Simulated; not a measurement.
V2+, configuration [Ar] 3d1 4d2 (not the ground configuration).

Calculated with a radial shooting solver on a logarithmic mesh with Libxc functionals: Dirac Kohn-Sham, BLYP, spin-unpolarised, spherical densities, point nucleus; open shells fill j = l - 1/2 first.

Energy parts (hartree):
| part | energy |
|---|---|
| total | -946.98667 |
| kinetic | 957.30984 |
| electron-nucleus | -2228.32050 |
| Hartree | 368.28966 |
| exchange-correlation | -44.26567 |

Orbitals (lengths in bohr, moments of r in powers of bohr; <r^-3> diverges for s and p1/2):
orbital,occ.,eigenvalue (hartree),<r^2>,<r^-3>
1s1/2,2,-198.5971,0.005936,-
2s1/2,2,-23.59350,0.1123,-
2p1/2,2,-20.11603,0.09141,-
2p3/2,4,-19.85502,0.09314,304.8
3s1/2,2,-3.90026,0.9838,-
3p1/2,2,-2.94112,1.098,-
3p3/2,4,-2.90774,1.114,39.23
3d3/2,1,-1.41818,1.504,3.635
3d5/2,0,-1.41468,1.510,3.594
4d3/2,2,-0.41180,15.96,0.4466
4d5/2,0,-0.41136,15.99,0.4425

The highest occupied level is 4d3/2 at -11.206 eV. The configuration is held as typed, so some empty levels lie below it. The density falls to 0.001 e/bohr^3 at r = 5.01 bohr. Summed over all electrons, <r^2> = 42.83 bohr^2, which gives a Langevin (diamagnetic) susceptibility term of -33.9 x 10^-6 cm^3/mol.

The run behind this took 0.14 s of wall time on one thread (processor not recorded).
